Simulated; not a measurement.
Molecular dynamics of Cl2FGeH

Input:

```yaml
crystal:
  periodic: [false, false, false]
  atoms:
    - { symbol: Ge, position_ang: [-0.004745, 0.008929, -0.058917] }
    - { symbol: F, position_ang: [0.017829, -0.030425, 1.65432] }
    - { symbol: Cl, position_ang: [2.021689, -0.023004, -0.699432] }
    - { symbol: H, position_ang: [-0.726733, 1.259727, -0.510893] }
    - { symbol: Cl, position_ang: [-0.99014, -1.761927, -0.699878] }
basis:
  gaussian: { orbitals: def2-SVP }
hamiltonian:
  xc: { name: BHLYP }
md:
  timestep: 0.5
  n_steps: 150
  ensemble: nvt_nose_hoover
  temperature: 50.0
  initial_velocities: maxwell_boltzmann
  seed: 295497
  nose_hoover: { tau: 100.0, chain_length: 1 }
  temperature_schedule:
    - { n_steps: 37, end_temperature: 50.0 }
    - { n_steps: 113, end_temperature: 150.0 }
```

Run as:

```bash
$ dft run input.yaml --threads 1 --pin off --max-ram 2048MiB --backend cpu --events-out ev --progress --plain --runs-dir out
```

It starts from a relaxed structure.

Output, in part (one step line in 2, the closing report, with atoms numbered from 0):

```
md step     0: t =     0.00 fs  T =    50.0 K (target 50.0 K)  F+E_penalty+E_count = -84281.24891521 eV  E_kin = 0.019389 eV  conserved = -84281.22952621 eV  (24 SCF iters)
md step     2: t =     1.00 fs  T =    49.8 K (target 50.0 K)  F+E_penalty+E_count = -84281.24883781 eV  E_kin = 0.019312 eV  conserved = -84281.22952617 eV  (20 SCF iters)
md step     4: t =     2.00 fs  T =    49.2 K (target 50.0 K)  F+E_penalty+E_count = -84281.24861176 eV  E_kin = 0.019086 eV  conserved = -84281.22952627 eV  (20 SCF iters)
md step     6: t =     3.00 fs  T =    48.3 K (target 50.0 K)  F+E_penalty+E_count = -84281.24824536 eV  E_kin = 0.018719 eV  conserved = -84281.22952609 eV  (20 SCF iters)
md step     8: t =     4.00 fs  T =    47.0 K (target 50.0 K)  F+E_penalty+E_count = -84281.24775210 eV  E_kin = 0.018226 eV  conserved = -84281.22952594 eV  (20 SCF iters)
md step    10: t =     5.00 fs  T =    45.4 K (target 50.0 K)  F+E_penalty+E_count = -84281.24714873 eV  E_kin = 0.017624 eV  conserved = -84281.22952578 eV  (20 SCF iters)
md step    12: t =     6.00 fs  T =    43.7 K (target 50.0 K)  F+E_penalty+E_count = -84281.24645465 eV  E_kin = 0.016931 eV  conserved = -84281.22952546 eV  (20 SCF iters)
md step    14: t =     7.00 fs  T =    41.7 K (target 50.0 K)  F+E_penalty+E_count = -84281.24569131 eV  E_kin = 0.016169 eV  conserved = -84281.22952513 eV  (20 SCF iters)
md step    16: t =     8.00 fs  T =    39.6 K (target 50.0 K)  F+E_penalty+E_count = -84281.24488092 eV  E_kin = 0.015360 eV  conserved = -84281.22952481 eV  (20 SCF iters)
md step    18: t =     9.00 fs  T =    37.5 K (target 50.0 K)  F+E_penalty+E_count = -84281.24404542 eV  E_kin = 0.014527 eV  conserved = -84281.22952450 eV  (20 SCF iters)
md step    20: t =    10.00 fs  T =    35.3 K (target 50.0 K)  F+E_penalty+E_count = -84281.24320562 eV  E_kin = 0.013690 eV  conserved = -84281.22952422 eV  (20 SCF iters)
md step    22: t =    11.00 fs  T =    33.2 K (target 50.0 K)  F+E_penalty+E_count = -84281.24238018 eV  E_kin = 0.012868 eV  conserved = -84281.22952398 eV  (20 SCF iters)
md step    24: t =    12.00 fs  T =    31.1 K (target 50.0 K)  F+E_penalty+E_count = -84281.24158503 eV  E_kin = 0.012077 eV  conserved = -84281.22952380 eV  (20 SCF iters)
md step    26: t =    13.00 fs  T =    29.2 K (target 50.0 K)  F+E_penalty+E_count = -84281.24083283 eV  E_kin = 0.011330 eV  conserved = -84281.22952366 eV  (20 SCF iters)
md step    28: t =    14.00 fs  T =    27.4 K (target 50.0 K)  F+E_penalty+E_count = -84281.24013303 eV  E_kin = 0.010636 eV  conserved = -84281.22952358 eV  (20 SCF iters)
md step    30: t =    15.00 fs  T =    25.8 K (target 50.0 K)  F+E_penalty+E_count = -84281.23949188 eV  E_kin = 0.010000 eV  conserved = -84281.22952355 eV  (20 SCF iters)
md step    32: t =    16.00 fs  T =    24.3 K (target 50.0 K)  F+E_penalty+E_count = -84281.23891271 eV  E_kin = 0.009428 eV  conserved = -84281.22952354 eV  (20 SCF iters)
md step    34: t =    17.00 fs  T =    23.0 K (target 50.0 K)  F+E_penalty+E_count = -84281.23839633 eV  E_kin = 0.008918 eV  conserved = -84281.22952357 eV  (20 SCF iters)
md step    36: t =    18.00 fs  T =    21.8 K (target 50.0 K)  F+E_penalty+E_count = -84281.23794138 eV  E_kin = 0.008471 eV  conserved = -84281.22952363 eV  (20 SCF iters)
md step    38: t =    19.00 fs  T =    20.8 K (target 50.4 K)  F+E_penalty+E_count = -84281.23754482 eV  E_kin = 0.008082 eV  conserved = -84281.22952370 eV  (20 SCF iters)
md step    40: t =    20.00 fs  T =    20.0 K (target 52.2 K)  F+E_penalty+E_count = -84281.23720258 eV  E_kin = 0.007749 eV  conserved = -84281.22952378 eV  (20 SCF iters)
md step    42: t =    21.00 fs  T =    19.3 K (target 54.0 K)  F+E_penalty+E_count = -84281.23691016 eV  E_kin = 0.007466 eV  conserved = -84281.22952386 eV  (20 SCF iters)
md step    44: t =    22.00 fs  T =    18.6 K (target 55.8 K)  F+E_penalty+E_count = -84281.23666320 eV  E_kin = 0.007228 eV  conserved = -84281.22952393 eV  (20 SCF iters)
md step    46: t =    23.00 fs  T =    18.1 K (target 57.5 K)  F+E_penalty+E_count = -84281.23645792 eV  E_kin = 0.007034 eV  conserved = -84281.22952398 eV  (20 SCF iters)
md step    48: t =    24.00 fs  T =    17.7 K (target 59.3 K)  F+E_penalty+E_count = -84281.23629126 eV  E_kin = 0.006878 eV  conserved = -84281.22952402 eV  (26 SCF iters)
md step    50: t =    25.00 fs  T =    17.4 K (target 61.1 K)  F+E_penalty+E_count = -84281.23616086 eV  E_kin = 0.006760 eV  conserved = -84281.22952406 eV  (20 SCF iters)
md step    52: t =    26.00 fs  T =    17.2 K (target 62.8 K)  F+E_penalty+E_count = -84281.23606486 eV  E_kin = 0.006677 eV  conserved = -84281.22952409 eV  (20 SCF iters)
md step    54: t =    27.00 fs  T =    17.1 K (target 64.6 K)  F+E_penalty+E_count = -84281.23600164 eV  E_kin = 0.006627 eV  conserved = -84281.22952412 eV  (20 SCF iters)
md step    56: t =    28.00 fs  T =    17.0 K (target 66.4 K)  F+E_penalty+E_count = -84281.23596962 eV  E_kin = 0.006610 eV  conserved = -84281.22952416 eV  (20 SCF iters)
md step    58: t =    29.00 fs  T =    17.1 K (target 68.1 K)  F+E_penalty+E_count = -84281.23596697 eV  E_kin = 0.006623 eV  conserved = -84281.22952420 eV  (20 SCF iters)
md step    60: t =    30.00 fs  T =    17.2 K (target 69.9 K)  F+E_penalty+E_count = -84281.23599133 eV  E_kin = 0.006664 eV  conserved = -84281.22952426 eV  (20 SCF iters)
md step    62: t =    31.00 fs  T =    17.4 K (target 71.7 K)  F+E_penalty+E_count = -84281.23603941 eV  E_kin = 0.006729 eV  conserved = -84281.22952434 eV  (20 SCF iters)
md step    64: t =    32.00 fs  T =    17.6 K (target 73.5 K)  F+E_penalty+E_count = -84281.23610661 eV  E_kin = 0.006816 eV  conserved = -84281.22952445 eV  (20 SCF iters)
md step    66: t =    33.00 fs  T =    17.8 K (target 75.2 K)  F+E_penalty+E_count = -84281.23618673 eV  E_kin = 0.006916 eV  conserved = -84281.22952458 eV  (20 SCF iters)
md step    68: t =    34.00 fs  T =    18.1 K (target 77.0 K)  F+E_penalty+E_count = -84281.23627186 eV  E_kin = 0.007022 eV  conserved = -84281.22952474 eV  (20 SCF iters)
md step    70: t =    35.00 fs  T =    18.4 K (target 78.8 K)  F+E_penalty+E_count = -84281.23635256 eV  E_kin = 0.007126 eV  conserved = -84281.22952492 eV  (20 SCF iters)
md step    72: t =    36.00 fs  T =    18.6 K (target 80.5 K)  F+E_penalty+E_count = -84281.23641831 eV  E_kin = 0.007216 eV  conserved = -84281.22952510 eV  (20 SCF iters)
md step    74: t =    37.00 fs  T =    18.8 K (target 82.3 K)  F+E_penalty+E_count = -84281.23645789 eV  E_kin = 0.007282 eV  conserved = -84281.22952507 eV  (25 SCF iters)
md step    76: t =    38.00 fs  T =    18.9 K (target 84.1 K)  F+E_penalty+E_count = -84281.23646092 eV  E_kin = 0.007312 eV  conserved = -84281.22952524 eV  (20 SCF iters)
md step    78: t =    39.00 fs  T =    18.8 K (target 85.8 K)  F+E_penalty+E_count = -84281.23641725 eV  E_kin = 0.007296 eV  conserved = -84281.22952540 eV  (20 SCF iters)
md step    80: t =    40.00 fs  T =    18.6 K (target 87.6 K)  F+E_penalty+E_count = -84281.23631839 eV  E_kin = 0.007227 eV  conserved = -84281.22952551 eV  (20 SCF iters)
md step    82: t =    41.00 fs  T =    18.3 K (target 89.4 K)  F+E_penalty+E_count = -84281.23615807 eV  E_kin = 0.007097 eV  conserved = -84281.22952545 eV  (20 SCF iters)
md step    84: t =    42.00 fs  T =    17.8 K (target 91.2 K)  F+E_penalty+E_count = -84281.23593319 eV  E_kin = 0.006902 eV  conserved = -84281.22952536 eV  (20 SCF iters)
md step    86: t =    43.00 fs  T =    17.1 K (target 92.9 K)  F+E_penalty+E_count = -84281.23564420 eV  E_kin = 0.006644 eV  conserved = -84281.22952530 eV  (20 SCF iters)
md step    88: t =    44.00 fs  T =    16.3 K (target 94.7 K)  F+E_penalty+E_count = -84281.23529555 eV  E_kin = 0.006326 eV  conserved = -84281.22952517 eV  (20 SCF iters)
md step    90: t =    45.00 fs  T =    15.4 K (target 96.5 K)  F+E_penalty+E_count = -84281.23489613 eV  E_kin = 0.005956 eV  conserved = -84281.22952497 eV  (20 SCF iters)
md step    92: t =    46.00 fs  T =    14.3 K (target 98.2 K)  F+E_penalty+E_count = -84281.23445905 eV  E_kin = 0.005548 eV  conserved = -84281.22952471 eV  (20 SCF iters)
md step    94: t =    47.00 fs  T =    13.2 K (target 100.0 K)  F+E_penalty+E_count = -84281.23400121 eV  E_kin = 0.005119 eV  conserved = -84281.22952442 eV  (20 SCF iters)
md step    96: t =    48.00 fs  T =    12.1 K (target 101.8 K)  F+E_penalty+E_count = -84281.23354246 eV  E_kin = 0.004686 eV  conserved = -84281.22952409 eV  (20 SCF iters)
md step    98: t =    49.00 fs  T =    11.0 K (target 103.5 K)  F+E_penalty+E_count = -84281.23310482 eV  E_kin = 0.004274 eV  conserved = -84281.22952373 eV  (20 SCF iters)
md step   100: t =    50.00 fs  T =    10.1 K (target 105.3 K)  F+E_penalty+E_count = -84281.23271137 eV  E_kin = 0.003904 eV  conserved = -84281.22952337 eV  (20 SCF iters)
md step   102: t =    51.00 fs  T =     9.3 K (target 107.1 K)  F+E_penalty+E_count = -84281.23238515 eV  E_kin = 0.003600 eV  conserved = -84281.22952304 eV  (20 SCF iters)
md step   104: t =    52.00 fs  T =     8.7 K (target 108.8 K)  F+E_penalty+E_count = -84281.23214796 eV  E_kin = 0.003385 eV  conserved = -84281.22952273 eV  (20 SCF iters)
md step   106: t =    53.00 fs  T =     8.5 K (target 110.6 K)  F+E_penalty+E_count = -84281.23201907 eV  E_kin = 0.003277 eV  conserved = -84281.22952247 eV  (20 SCF iters)
md step   108: t =    54.00 fs  T =     8.5 K (target 112.4 K)  F+E_penalty+E_count = -84281.23201408 eV  E_kin = 0.003293 eV  conserved = -84281.22952231 eV  (20 SCF iters)
md step   110: t =    55.00 fs  T =     8.9 K (target 114.2 K)  F+E_penalty+E_count = -84281.23214380 eV  E_kin = 0.003445 eV  conserved = -84281.22952223 eV  (20 SCF iters)
md step   112: t =    56.00 fs  T =     9.6 K (target 115.9 K)  F+E_penalty+E_count = -84281.23241365 eV  E_kin = 0.003740 eV  conserved = -84281.22952227 eV  (20 SCF iters)
md step   114: t =    57.00 fs  T =    10.8 K (target 117.7 K)  F+E_penalty+E_count = -84281.23282328 eV  E_kin = 0.004177 eV  conserved = -84281.22952237 eV  (20 SCF iters)
md step   116: t =    58.00 fs  T =    12.3 K (target 119.5 K)  F+E_penalty+E_count = -84281.23336671 eV  E_kin = 0.004752 eV  conserved = -84281.22952256 eV  (20 SCF iters)
md step   118: t =    59.00 fs  T =    14.1 K (target 121.2 K)  F+E_penalty+E_count = -84281.23403265 eV  E_kin = 0.005455 eV  conserved = -84281.22952282 eV  (20 SCF iters)
md step   120: t =    60.00 fs  T =    16.2 K (target 123.0 K)  F+E_penalty+E_count = -84281.23480502 eV  E_kin = 0.006271 eV  conserved = -84281.22952315 eV  (20 SCF iters)
md step   122: t =    61.00 fs  T =    18.5 K (target 124.8 K)  F+E_penalty+E_count = -84281.23566378 eV  E_kin = 0.007182 eV  conserved = -84281.22952352 eV  (20 SCF iters)
md step   124: t =    62.00 fs  T =    21.1 K (target 126.5 K)  F+E_penalty+E_count = -84281.23658581 eV  E_kin = 0.008164 eV  conserved = -84281.22952392 eV  (20 SCF iters)
md step   126: t =    63.00 fs  T =    23.7 K (target 128.3 K)  F+E_penalty+E_count = -84281.23754612 eV  E_kin = 0.009193 eV  conserved = -84281.22952433 eV  (20 SCF iters)
md step   128: t =    64.00 fs  T =    26.4 K (target 130.1 K)  F+E_penalty+E_count = -84281.23851910 eV  E_kin = 0.010246 eV  conserved = -84281.22952473 eV  (20 SCF iters)
md step   130: t =    65.00 fs  T =    29.1 K (target 131.9 K)  F+E_penalty+E_count = -84281.23947989 eV  E_kin = 0.011297 eV  conserved = -84281.22952509 eV  (20 SCF iters)
md step   132: t =    66.00 fs  T =    31.8 K (target 133.6 K)  F+E_penalty+E_count = -84281.24040549 eV  E_kin = 0.012323 eV  conserved = -84281.22952541 eV  (20 SCF iters)
md step   134: t =    67.00 fs  T =    34.3 K (target 135.4 K)  F+E_penalty+E_count = -84281.24127570 eV  E_kin = 0.013304 eV  conserved = -84281.22952568 eV  (20 SCF iters)
md step   136: t =    68.00 fs  T =    36.7 K (target 137.2 K)  F+E_penalty+E_count = -84281.24207366 eV  E_kin = 0.014223 eV  conserved = -84281.22952589 eV  (20 SCF iters)
md step   138: t =    69.00 fs  T =    38.9 K (target 138.9 K)  F+E_penalty+E_count = -84281.24278610 eV  E_kin = 0.015067 eV  conserved = -84281.22952605 eV  (20 SCF iters)
md step   140: t =    70.00 fs  T =    40.8 K (target 140.7 K)  F+E_penalty+E_count = -84281.24340311 eV  E_kin = 0.015825 eV  conserved = -84281.22952575 eV  (22 SCF iters)
md step   142: t =    71.00 fs  T =    42.5 K (target 142.5 K)  F+E_penalty+E_count = -84281.24391944 eV  E_kin = 0.016491 eV  conserved = -84281.22952577 eV  (22 SCF iters)
md step   144: t =    72.00 fs  T =    44.0 K (target 144.2 K)  F+E_penalty+E_count = -84281.24433216 eV  E_kin = 0.017062 eV  conserved = -84281.22952573 eV  (22 SCF iters)
md step   146: t =    73.00 fs  T =    45.2 K (target 146.0 K)  F+E_penalty+E_count = -84281.24464173 eV  E_kin = 0.017537 eV  conserved = -84281.22952566 eV  (22 SCF iters)
md step   148: t =    74.00 fs  T =    46.2 K (target 147.8 K)  F+E_penalty+E_count = -84281.24485107 eV  E_kin = 0.017918 eV  conserved = -84281.22952557 eV  (22 SCF iters)
md step   150: t =    75.00 fs  T =    47.0 K (target 149.6 K)  F+E_penalty+E_count = -84281.24496492 eV  E_kin = 0.018209 eV  conserved = -84281.22952557 eV  (25 SCF iters)
Total energy: -84281.24510567 eV, -3097.2786297537 hartree
Atom 0 at     0.002910     0.003973    -0.069033 Å, force    -0.179029    -0.049739     0.172013 eV/Å
Atom 1 at     0.012821    -0.046472     1.647870 Å, force     0.028308     0.051433    -0.112358 eV/Å
Atom 2 at     2.031722    -0.003516    -0.690064 Å, force     0.024589    -0.041960    -0.033572 eV/Å
Atom 3 at    -0.735765     1.240957    -0.531468 Å, force     0.035914     0.032491     0.014175 eV/Å
Atom 4 at    -1.012917    -1.762127    -0.684478 Å, force     0.090217     0.007776    -0.040258 eV/Å
Dipole moment:    -0.132611     0.274654    -0.277478 e Å
```

The run went to its last step. The conserved energy stayed within 0.00081 meV per atom of its start (net change 0 meV per atom), so the integration is sound. The schedule's set-point averaged 117 K over the second half and the system 22 K, so it lags behind the ramp. A run of 0.075 ps of so small a system gives no equilibrium averages.

The same pairs are bonded in the first frame and the last. Pairs count as bonded within 1.25 times the sum of covalent radii (0.12 Å more for H–H).

Last frame:

```xyz
5
Properties=species:S:1:pos:R:3
Ge 0.003 0.004 -0.069
F 0.013 -0.046 1.648
Cl 2.032 -0.004 -0.690
H -0.736 1.241 -0.531
Cl -1.013 -1.762 -0.684
```

Time of the run: 9.3 min on 1 thread of Arm Neoverse V1, with other jobs on the host, peak memory 0.18 GiB.
